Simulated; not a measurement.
Values are calculated unless marked as measured or tabulated.
The tungsten ion W+, 73 electrons, occupied as [Xe] 4f14 5d4 6s1.

Level of theory: scalar-relativistic Kohn-Sham, BLYP, spin-unpolarised, spherical densities, finite nucleus; Fermi nuclear charge, rms radius 5.3658 fm (a radial shooting solver on a logarithmic mesh with Libxc functionals).

Energy parts (hartree):
total: -16140.6118
kinetic: 17778.7989
electron-nucleus: -39881.4589
Hartree: 6285.4419
exchange-correlation: -323.3937

Orbitals (lengths in bohr, moments of r in powers of bohr; <r^-3> diverges for s and p1/2; r(max) is where P^2 peaks; r(90%) holds 90 % of the orbital's charge):
orbital,occ.,eigenvalue (hartree),r(90%),<r^4>,<r^-3>,r(max)
1s,2,-2553.515,0.0334,5.818e-07,-,0.01146
2s,2,-440.9871,0.120,0.00008752,-,0.06568
2p,6,-385.8087,0.113,0.00006871,19750,0.05388
3s,2,-101.7633,0.295,0.003219,-,0.1853
3p,6,-85.41625,0.301,0.003462,4405,0.1834
3d,10,-66.58272,0.283,0.002676,566.0,0.1493
4s,2,-21.19817,0.645,0.07555,-,0.4206
4p,6,-15.83407,0.695,0.1007,1024,0.4411
4d,10,-9.02843,0.767,0.1483,112.5,0.4521
5s,2,-3.17561,1.53,2.418,-,0.9620
5p,6,-1.85849,1.83,4.855,147.3,1.091
4f,14,-1.48877,1.01,0.5172,19.08,0.4284
6s,1,-0.44724,4.34,151.1,-,2.566
5d,4,-0.42728,3.12,42.09,7.070,1.490

The highest occupied level is 5d at -11.627 eV. Summed over all electrons, <r^2> = 54.14 bohr^2, which gives a Langevin (diamagnetic) susceptibility term of -42.9 x 10^-6 cm^3/mol.

The calculation behind this needed 0.16 s of wall time on one thread (processor not recorded).
